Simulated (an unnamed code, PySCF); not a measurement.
System: silicic acid, sum formula H4SiO4 (charge 0, singlet). 
Structure (B3LYP-D3(BJ)/def2-TZVP (unnamed code) minimum search):
```xyz
9

O      0.7087     1.1979    -0.8589
Si     0.0000     0.0000     0.0000
O     -1.0360     0.7249     1.0373
O     -0.6792    -1.0119    -1.0906
O      1.0065    -0.9109     0.9122
H      0.9116     2.0123    -0.3920
H     -1.3277     0.2134     1.7961
H     -1.0750    -0.6154    -1.8708
H      1.4911    -1.6103     0.4667
```

Total electronic energies in hartree. Correlated levels leave the core frozen unless marked. No spin-orbit coupling. Non-relativistic unless marked X2C. CBS(X,Y): correlation extrapolated as X^-3; Hartree-Fock from the larger set. The bracket is a focal-point correction in the basis named.

| level | program | energy (Eh) |
|---|---|---|
| HF/STO-3G | unnamed code | -583.36872 |
| HF/aug-cc-pV(D+d)Z | unnamed code | -590.99246 |
| B3LYP/def2-TZVPD | unnamed code | -593.19165 |
| PBE0-D4/def2-TZVPD | unnamed code + dftd4 | -592.73316 |
| TPSSh-D4/def2-TZVPD | PySCF + dftd4 | -593.17661 |
| TPSSh/def2-TZVPD | PySCF | -593.16869 |
| r2SCANh-D4/def2-TZVPD | unnamed code + dftd4 | -592.98438 |
| MP2/cc-pV(T+d)Z | unnamed code | -592.17249 |
| CCSD/aug-cc-pV(T+d)Z | unnamed code | -592.21319 |
| CCSD/cc-pwCVTZ | unnamed code | -592.20538 |
| CCSD(T)/STO-3G | unnamed code | -583.57321 |
| CCSD(T)/6-31G* | unnamed code | -591.72314 |
| CCSD(T)/cc-pVTZ | unnamed code | -592.21012 |
| X2C-CCSD(T)/cc-pVTZ-DK | unnamed code | -593.01826 |
| RI-MP2/CBS(aug-cc-pV(T+d)Z,aug-cc-pV(Q+d)Z)+[CCSD(T)-MP2]/aug-cc-pV(T+d)Z | unnamed code | -592.4087 |

Totals of different functionals don't rank their quality; only differences between species are comparable.
